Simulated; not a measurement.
Nudged elastic band run: CH8FGaSi2

Input file:

```yaml
crystal:
  periodic: [false, false, false]
  atoms:
    - { symbol: C, position_ang: [-1.437225, 0.816107, 0.735617] }
    - { symbol: Si, position_ang: [-0.083154, 1.320153, -0.503698] }
    - { symbol: Ga, position_ang: [-0.157026, -3.805418, 1.564072] }
    - { symbol: F, position_ang: [-0.111566, -1.984771, 1.446018] }
    - { symbol: Si, position_ang: [1.465115, -0.405435, -1.00113] }
    - { symbol: H, position_ang: [-2.03764, 1.697355, 1.040268] }
    - { symbol: H, position_ang: [-0.987643, 0.347268, 1.631116] }
    - { symbol: H, position_ang: [-2.11734, 0.068346, 0.281339] }
    - { symbol: H, position_ang: [0.703405, 2.489288, 0.030154] }
    - { symbol: H, position_ang: [-0.706777, 1.77098, -1.799663] }
    - { symbol: H, position_ang: [0.787434, -1.648401, -1.508634] }
    - { symbol: H, position_ang: [2.395337, 0.065307, -2.088742] }
    - { symbol: H, position_ang: [2.307579, -0.765479, 0.188084] }
basis:
  gaussian: { orbitals: def2-SVP }
hamiltonian:
  xc: blyp
neb:
  order_check: false
  images: 9
  f_tol: 0.05
  max_iterations: 37
  final_atoms:
    - { symbol: C, position_ang: [-1.40837579, 0.81625206, 0.78204768] }
    - { symbol: Si, position_ang: [-0.10760843, 1.289403, -0.52539734] }
    - { symbol: Ga, position_ang: [-0.37752164, -3.72095846, 1.17453712] }
    - { symbol: F, position_ang: [-0.04918144, -1.95962535, 1.51981635] }
    - { symbol: Si, position_ang: [1.50100787, -0.40282508, -0.9453354] }
    - { symbol: H, position_ang: [-2.02013716, 1.69742917, 1.06364815] }
    - { symbol: H, position_ang: [-0.92020777, 0.39792902, 1.68176266] }
    - { symbol: H, position_ang: [-2.08438746, 0.03325818, 0.38381797] }
    - { symbol: H, position_ang: [0.64045237, 2.5235015, -0.09267564] }
    - { symbol: H, position_ang: [-0.78401651, 1.62203109, -1.82979819] }
    - { symbol: H, position_ang: [0.86523581, -1.7061473, -1.35160821] }
    - { symbol: H, position_ang: [2.38315167, 0.02092195, -2.09027923] }
    - { symbol: H, position_ang: [2.38208749, -0.64586977, 0.24426508] }
  initial_path:
    images:
      - { positions_ang: [[-1.437225, 0.816107, 0.735617], [-0.083154, 1.320153, -0.503698], [-0.157026, -3.805418, 1.564072], [-0.111566, -1.984771, 1.446018], [1.465115, -0.405435, -1.00113], [-2.03764, 1.697355, 1.040268], [-0.987643, 0.347268, 1.631116], [-2.11734, 0.068346, 0.281339], [0.703405, 2.489288, 0.030154], [-0.706777, 1.77098, -1.799663], [0.787434, -1.648401, -1.508634], [2.395337, 0.065307, -2.088742], [2.307579, -0.765479, 0.188084]] }
      - { positions_ang: [[-1.4462835, 0.80152586, 0.76302985], [-0.12802252, 1.33286241, -0.48554531], [-0.08002885, -3.31493463, 1.33052459], [-0.13312869, -2.08554716, 1.43511834], [1.4747618, -0.44787906, -0.99541421], [-2.08198432, 1.68038375, 1.04816184], [-0.98283255, 0.38160487, 1.66448026], [-2.09901439, 0.03805856, 0.31843569], [0.74677858, 2.38882745, 0.06644319], [-0.72227407, 1.65411245, -1.79280655], [0.77697518, -1.67284954, -1.49020662], [2.42497664, 0.00600467, -2.05805246], [2.27057571, -0.79686964, 0.2106324]] }
      - { positions_ang: [[-1.455342, 0.78694472, 0.79044269], [-0.17289105, 1.34557182, -0.46739262], [-0.00303169, -2.82445126, 1.09697717], [-0.15469139, -2.18632331, 1.42421869], [1.4844086, -0.49032311, -0.98969841], [-2.12632864, 1.6634125, 1.05605567], [-0.9780221, 0.41594173, 1.69784451], [-2.08068878, 0.00777113, 0.35553239], [0.79015215, 2.2883669, 0.10273237], [-0.73777115, 1.5372449, -1.7859501], [0.76651636, -1.69729808, -1.47177924], [2.45461627, -0.05329767, -2.02736292], [2.23357241, -0.82826027, 0.2331808]] }
      - { positions_ang: [[-1.4644005, 0.77236358, 0.81785554], [-0.21775957, 1.35828123, -0.44923994], [0.07396546, -2.33396789, 0.86342976], [-0.17625408, -2.28709947, 1.41331903], [1.49405541, -0.53276717, -0.98398262], [-2.17067296, 1.64644125, 1.06394951], [-0.97321165, 0.4502786, 1.73120877], [-2.06236316, -0.02251631, 0.39262908], [0.83352573, 2.18790635, 0.13902156], [-0.75326822, 1.42037735, -1.77909364], [0.75605754, -1.72174661, -1.45335186], [2.48425591, -0.1126, -1.99667338], [2.19656912, -0.85965091, 0.25572919]] }
      - { positions_ang: [[-1.473459, 0.75778244, 0.84526838], [-0.2626281, 1.37099064, -0.43108725], [0.15096261, -1.84348452, 0.62988235], [-0.19781678, -2.38787563, 1.40241937], [1.50370221, -0.57521123, -0.97826682], [-2.21501729, 1.62947, 1.07184335], [-0.9684012, 0.48461546, 1.76457303], [-2.04403755, -0.05280374, 0.42972577], [0.8768993, 2.0874458, 0.17531074], [-0.76876529, 1.3035098, -1.77223719], [0.74559872, -1.74619515, -1.43492448], [2.51389554, -0.17190233, -1.96598384], [2.15956582, -0.89104154, 0.27827759]] }
      - { positions_ang: [[-1.4825175, 0.74320129, 0.87268123], [-0.30749662, 1.38370005, -0.41293456], [0.22795976, -1.35300115, 0.39633493], [-0.21937947, -2.48865178, 1.39151971], [1.51334901, -0.61765529, -0.97255103], [-2.25936161, 1.61249875, 1.07973718], [-0.96359075, 0.51895233, 1.79793728], [-2.02571194, -0.08309118, 0.46682247], [0.92027288, 1.98698525, 0.21159993], [-0.78426237, 1.18664225, -1.76538074], [0.73513991, -1.77064369, -1.4164971], [2.54353518, -0.23120467, -1.9352943], [2.12256253, -0.92243218, 0.30082599]] }
      - { positions_ang: [[-1.46768916, 0.75781145, 0.85455452], [-0.26751898, 1.36484064, -0.43542712], [0.10686348, -1.82659261, 0.55197537], [-0.18533986, -2.3828465, 1.41717904], [1.51088078, -0.57468924, -0.9671079], [-2.21151672, 1.62948483, 1.07651938], [-0.95491416, 0.49474767, 1.77470236], [-2.03744705, -0.05982131, 0.45022157], [0.86430878, 2.0942885, 0.15074481], [-0.78421319, 1.27372002, -1.77826423], [0.76115909, -1.75774441, -1.40351932], [2.51145848, -0.18077934, -1.96629129], [2.17446752, -0.8671197, 0.28951381]] }
      - { positions_ang: [[-1.45286082, 0.7724216, 0.83642781], [-0.22754134, 1.34598123, -0.45791967], [-0.0142328, -2.30018407, 0.70761581], [-0.15130026, -2.27704121, 1.44283837], [1.50841255, -0.5317232, -0.96166478], [-2.16367183, 1.64647092, 1.07330157], [-0.94623756, 0.47054301, 1.75146744], [-2.04918215, -0.03655144, 0.43362067], [0.80834467, 2.20159175, 0.0898897], [-0.78416402, 1.36079779, -1.79114772], [0.78717827, -1.74484513, -1.39054154], [2.47938177, -0.13035402, -1.99728827], [2.22637251, -0.81180721, 0.27820162]] }
      - { positions_ang: [[-1.43803247, 0.78703175, 0.8183011], [-0.18756371, 1.32712182, -0.48041223], [-0.13532908, -2.77377554, 0.86325624], [-0.11726065, -2.17123592, 1.4684977], [1.50594433, -0.48875716, -0.95622165], [-2.11582694, 1.663457, 1.07008376], [-0.93756096, 0.44633834, 1.72823251], [-2.06091726, -0.01328157, 0.41701977], [0.75238057, 2.308895, 0.02903459], [-0.78411485, 1.44787556, -1.80403121], [0.81319745, -1.73194586, -1.37756376], [2.44730507, -0.0799287, -2.02828526], [2.2782775, -0.75649473, 0.26688944]] }
      - { positions_ang: [[-1.42320413, 0.8016419, 0.80017439], [-0.14758607, 1.30826241, -0.50290478], [-0.25642536, -3.247367, 1.01889668], [-0.08322105, -2.06543064, 1.49415703], [1.5034761, -0.44579112, -0.95077853], [-2.06798205, 1.68044309, 1.06686596], [-0.92888437, 0.42213368, 1.70499759], [-2.07265236, 0.00998831, 0.40041887], [0.69641647, 2.41619825, -0.03182053], [-0.78406568, 1.53495332, -1.8169147], [0.83921663, -1.71904658, -1.36458599], [2.41522837, -0.02950337, -2.05928224], [2.3301825, -0.70118225, 0.25557726]] }
      - { positions_ang: [[-1.40837579, 0.81625206, 0.78204768], [-0.10760843, 1.289403, -0.52539734], [-0.37752164, -3.72095846, 1.17453712], [-0.04918144, -1.95962535, 1.51981635], [1.50100787, -0.40282508, -0.9453354], [-2.02013716, 1.69742917, 1.06364815], [-0.92020777, 0.39792902, 1.68176266], [-2.08438746, 0.03325818, 0.38381797], [0.64045237, 2.5235015, -0.09267564], [-0.78401651, 1.62203109, -1.82979819], [0.86523581, -1.7061473, -1.35160821], [2.38315167, 0.02092195, -2.09027923], [2.38208749, -0.64586977, 0.24426508]] }
```

Launched with:

```bash
$ dft run input.yaml --threads 2 --pin off --max-ram 3072MiB --backend cpu --events-out ev --progress --plain --runs-dir out
```

Output, in part (warnings, iteration lines, the closing report on the highest movable image, with atoms numbered from 0):

```
NEB end point (image 0): max|allowed force component| = 4.372e-2 eV/Å (the criterion of neb.relax_end_points is 1.000e-2)
NEB end point (image 10): max|allowed force component| = 2.828e-2 eV/Å (the criterion of neb.relax_end_points is 1.000e-2)
NEB iter   1: max|band force component| = 1.644e3 eV/Å  barrier→ = 333.4980 eV  barrier← = 333.4877 eV  Δτ_max = 0.2000 Å  (828 SCF iters)
NEB iter   2: max|band force component| = 5.862e2 eV/Å  barrier→ = 133.8534 eV  barrier← = 133.8431 eV  Δτ_max = 0.2000 Å  (358 SCF iters)
NEB iter   3: max|band force component| = 3.697e2 eV/Å  barrier→ = 78.6826 eV  barrier← = 78.6723 eV  Δτ_max = 0.2000 Å  (306 SCF iters)
NEB iter   4: max|band force component| = 1.644e2 eV/Å  barrier→ = 33.4750 eV  barrier← = 33.4647 eV  Δτ_max = 0.1998 Å  (300 SCF iters)
NEB iter   5: max|band force component| = 8.330e1 eV/Å  barrier→ = 17.2643 eV  barrier← = 17.2540 eV  Δτ_max = 0.2000 Å  (302 SCF iters)
NEB iter   6: max|band force component| = 4.072e1 eV/Å  barrier→ = 9.1809 eV  barrier← = 9.1706 eV  Δτ_max = 0.2000 Å  (311 SCF iters)
NEB iter   7: max|band force component| = 2.082e1 eV/Å  barrier→ = 5.7867 eV  barrier← = 5.7764 eV  Δτ_max = 0.1989 Å  (294 SCF iters)
NEB iter   8: max|band force component| = 8.713e0 eV/Å  barrier→ = 4.9257 eV  barrier← = 4.9155 eV  Δτ_max = 0.1020 Å  (311 SCF iters)
NEB iter   9: max|band force component| = 7.466e0 eV/Å  barrier→ = 3.1102 eV  barrier← = 3.0999 eV  Δτ_max = 0.1028 Å  (270 SCF iters)
NEB iter  10: max|band force component| = 3.133e0 eV/Å  barrier→ = 1.5511 eV  barrier← = 1.5408 eV  Δτ_max = 0.2000 Å  (270 SCF iters)
NEB iter  11: max|band force component| = 1.407e0 eV/Å  barrier→ = 0.6186 eV  barrier← = 0.6083 eV  Δτ_max = 0.1996 Å  (290 SCF iters)
NEB iter  12: max|band force component| = 7.849e-1 eV/Å  barrier→ = 0.3639 eV  barrier← = 0.3536 eV  Δτ_max = 0.1993 Å  (296 SCF iters)
NEB iter  13: max|band force component| = 9.570e-1 eV/Å  barrier→ = 0.2375 eV  barrier← = 0.2272 eV  Δτ_max = 0.1996 Å  (280 SCF iters)
NEB iter  14: max|band force component| = 7.943e-1 eV/Å  barrier→ = 0.1690 eV  barrier← = 0.1587 eV  Δτ_max = 0.2000 Å  (289 SCF iters)
NEB iter  15: max|band force component| = 6.012e-1 eV/Å  barrier→ = 0.1093 eV  barrier← = 0.0990 eV  Δτ_max = 0.2000 Å  (293 SCF iters)
NEB iter  16: max|band force component| = 5.676e-1 eV/Å  barrier→ = 0.0818 eV  barrier← = 0.0715 eV  Δτ_max = 0.2000 Å  (306 SCF iters)
NEB iter  17: max|band force component| = 3.896e-1 eV/Å  barrier→ = 0.0592 eV  barrier← = 0.0490 eV  CI = image 3  Δτ_max = 0.2000 Å  (282 SCF iters)
NEB iter  18: max|band force component| = 2.598e-1 eV/Å  barrier→ = 0.0377 eV  barrier← = 0.0274 eV  CI = image 5  Δτ_max = 0.1990 Å  (281 SCF iters)
NEB iter  19: max|band force component| = 2.750e-1 eV/Å  barrier→ = 0.0322 eV  barrier← = 0.0219 eV  CI = image 6  Δτ_max = 0.1991 Å  (286 SCF iters)
NEB iter  20: max|band force component| = 3.354e-1 eV/Å  barrier→ = 0.0250 eV  barrier← = 0.0147 eV  CI = image 6  Δτ_max = 0.1986 Å  (281 SCF iters)
NEB iter  21: max|band force component| = 2.245e-1 eV/Å  barrier→ = 0.0260 eV  barrier← = 0.0157 eV  CI = image 3  Δτ_max = 0.2000 Å  (280 SCF iters)
NEB iter  22: max|band force component| = 1.781e-1 eV/Å  barrier→ = 0.0134 eV  barrier← = 0.0031 eV  CI = image 3  Δτ_max = 0.2000 Å  (290 SCF iters)
NEB iter  23: max|band force component| = 1.100e-1 eV/Å  barrier→ = 0.0048 eV  barrier← = -0.0055 eV  CI = image 6  Δτ_max = 0.1996 Å  (281 SCF iters)
NEB iter  24: max|band force component| = 1.034e-1 eV/Å  barrier→ = 0.0052 eV  barrier← = -0.0051 eV  CI = image 9  Δτ_max = 0.1288 Å  (269 SCF iters)
NEB iter  25: max|band force component| = 9.115e-2 eV/Å  barrier→ = 0.0073 eV  barrier← = -0.0030 eV  CI = image 9  Δτ_max = 0.0731 Å  (271 SCF iters)
NEB iter  26: max|band force component| = 7.538e-2 eV/Å  barrier→ = 0.0087 eV  barrier← = -0.0016 eV  CI = image 9  Δτ_max = 0.0747 Å  (269 SCF iters)
NEB iter  27: max|band force component| = 3.801e-2 eV/Å  barrier→ = 0.0089 eV  barrier← = -0.0013 eV  CI = image 9  Δτ_max = 0.0000 Å  (549 SCF iters)
Total energy: -72004.82710641 eV, -2646.1285895359 hartree
Atom 0 at    -1.412020     0.820048     0.767531 Å, force    -0.005092    -0.017479    -0.024720 eV/Å
Atom 1 at    -0.093520     1.295256    -0.521544 Å, force     0.008622     0.002940     0.026920 eV/Å
Atom 2 at    -0.390561    -3.738674     1.187949 Å, force     0.012171     0.024976     0.018878 eV/Å
Atom 3 at    -0.092736    -1.967761     1.510284 Å, force    -0.007244    -0.026875    -0.007545 eV/Å
Atom 4 at     1.506480    -0.406349    -0.935579 Å, force    -0.029138    -0.015421    -0.035309 eV/Å
Atom 5 at    -2.016054     1.704362     1.055631 Å, force     0.002684     0.000584     0.002135 eV/Å
Atom 6 at    -0.937849     0.383384     1.666254 Å, force    -0.001043     0.005945     0.016902 eV/Å
Atom 7 at    -2.094223     0.051235     0.352380 Å, force    -0.002339     0.006447     0.001388 eV/Å
Atom 8 at     0.664391     2.515515    -0.067318 Å, force     0.001534     0.001901     0.001439 eV/Å
Atom 9 at    -0.753691     1.652785    -1.827789 Å, force     0.007483     0.000360    -0.008595 eV/Å
Atom 10 at     0.862575    -1.697225    -1.367240 Å, force     0.009172     0.012180    -0.000650 eV/Å
Atom 11 at     2.404047     0.028590    -2.064248 Å, force     0.008175     0.006507     0.003149 eV/Å
Atom 12 at     2.373662    -0.675866     0.258490 Å, force    -0.004986    -0.002065     0.006007 eV/Å
Dipole moment:    -0.236255    -0.503433     0.149924 e Å
```

The run converged. The highest image is an end point: on this band no image between the ends rises above it. Inner images lie up to 0.003 eV below the lower end, so the ends aren't the lowest states on this path.

Final band:

```json
{"image": "0", "path coordinate (Å)": "0.00", "energy (kJ/mol)": "0.0"}
{"image": "1", "path coordinate (Å)": "0.18", "energy (kJ/mol)": "-0.2"}
{"image": "2", "path coordinate (Å)": "0.36", "energy (kJ/mol)": "-0.3"}
{"image": "3", "path coordinate (Å)": "0.53", "energy (kJ/mol)": "-0.3"}
{"image": "4", "path coordinate (Å)": "0.71", "energy (kJ/mol)": "-0.3"}
{"image": "5", "path coordinate (Å)": "0.89", "energy (kJ/mol)": "-0.2"}
{"image": "6", "path coordinate (Å)": "1.07", "energy (kJ/mol)": "0.0"}
{"image": "7", "path coordinate (Å)": "1.24", "energy (kJ/mol)": "0.2"}
{"image": "8", "path coordinate (Å)": "1.42", "energy (kJ/mol)": "0.5"}
{"image": "9", "path coordinate (Å)": "1.60", "energy (kJ/mol)": "0.9"}
{"image": "10", "path coordinate (Å)": "1.66", "energy (kJ/mol)": "1.0"}
```

The run took 15 min on 2 threads of Intel(R) Xeon(R) Platinum 8375C CPU @ 2.90GHz (Ice Lake), with other jobs on the host, peak memory 0.23 GiB.
